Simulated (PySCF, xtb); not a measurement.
C₂H₅ClSe, SMILES [Se](CC)Cl.

GFN2-xTB in xtb at its own geometry gives an orbital gap of 2.97 eV and a dipole moment of 2.41 D.

Geometry optimised at ωB97X-D3(BJ)/def2-SVP. The values are those of a single conformer.

Question: What does ωB97X/def2-TZVP run with PySCF give? (The exact figures need the calculation; the answer reports its results.)

Answer: gap 9.09 eV (levels -8.85 and 0.24 eV), dipole 2.45 D.
